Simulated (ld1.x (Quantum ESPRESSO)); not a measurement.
**LDA (PZ) RRKJ dataset for radon (Rn), scalar-relativistic all-electron reference.**

```
Element                 : Rn
Generator               : ld1.x (Quantum ESPRESSO) 7.5
Type                    : norm-conserving RRKJ (Kleinman–Bylander form)
Functional              : LDA (PZ)
Relativity              : scalar-relativistic
Frozen core             : [Xe] 4f14 5d10
Valence charge          : 8
Reference configuration : 6s2 6p5.5 (charge +0.5)
Partial waves           : 6s (bound): rc 1.30 bohr; 6p (bound): rc 1.60 bohr; 6d channel at -0.1 Ry: rc 1.40 bohr
Local potential         : all-electron potential smoothed inside 1.15 bohr (lloc = -1)
Core correction         : a·sin(br)/r model core, default radius (core density twice the valence density)
rho0                    : 0.02
```

All-electron outer shells of the reference configuration (LDA (PZ), scalar-relativistic, ld1.x):

```tsv
shell	level (eV)	outermost node (bohr)	outermost maximum (bohr)
5d	-50.93	0.48	0.94
6s	-26.51	0.90	1.64
6p	-11.91	1.04	2.03
```

Q: Does the generator finish with these settings?

A: No. ld1.x (Quantum ESPRESSO) 7.5 stopped with "compute_chi: n is too large": the Bessel-function wave could not be built (negative determinant in compute_phi), and the routine for χ then failed on it.

Cost: the run behind this lasted 0.12 s of wall time on one thread (processor not recorded).
